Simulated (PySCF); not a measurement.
C4H10N, charge -1, singlet, at a GFN2-xTB geometry (a state made from the parent by changing its charge) (in this run its highest filled SCF level lies above zero, so its values depend strongly on the basis, on diffuse functions most of all). Base run: CAMB3LYP/def2-SVP (PySCF).

Here is a job for PySCF.
```python
from pyscf import gto, scf, dft

mol = gto.Mole()
mol.atom = '''
    C     2.386406   -0.134717    0.004256
    C     0.937534    0.304577   -0.238835
    N     0.052706   -0.448979    0.542529
    C    -1.221499    0.104902    0.602821
    C    -2.134156   -0.019289   -0.681973
    H     2.636284   -0.005924    1.055584
    H     2.488599   -1.189544   -0.241494
    H     3.087279    0.443929   -0.604448
    H     0.878630    1.430264   -0.033450
    H     0.778149    0.243007   -1.375333
    H    -1.230019    1.229763    0.835164
    H    -1.782397   -0.387272    1.419421
    H    -2.228476   -1.067781   -0.959960
    H    -1.676633    0.518491   -1.510063
    H    -3.130073    0.395088   -0.500737
'''
mol.basis = 'def2-svp'
mol.charge = -1
mol.spin = 0
mol.verbose = 4
mol.build()

mf = dft.RKS(mol)
mf.xc = 'camb3lyp'
mf.kernel()
mf.analyze()
```

Each row names what was changed in the base input (with any setting that the change needs).

```csv
change,ΔE vs base (µEh),fitting functions
base,0.0,-
auxbasis = def2-svp-ri,-8519,380
auxbasis = def2-universal-jkfit,-79.2,557
auxbasis = even-tempered beta=3.0,-307,580
auxbasis = even-tempered beta=2.0,-16.2,845
auxbasis = cc-pvdz-jkfit,-225,580
auxbasis = autoaux,-37.1,805
only_dfj = on; auxbasis = def2-universal-jfit,-388,355
auxbasis = def2-universal-jfit,340,355
auxbasis = def2-tzvp-ri,-341,530
```

A fitting set is made for a task (jfit for Coulomb, jkfit for Coulomb and exchange, ri for correlation) and for a family of orbital bases.
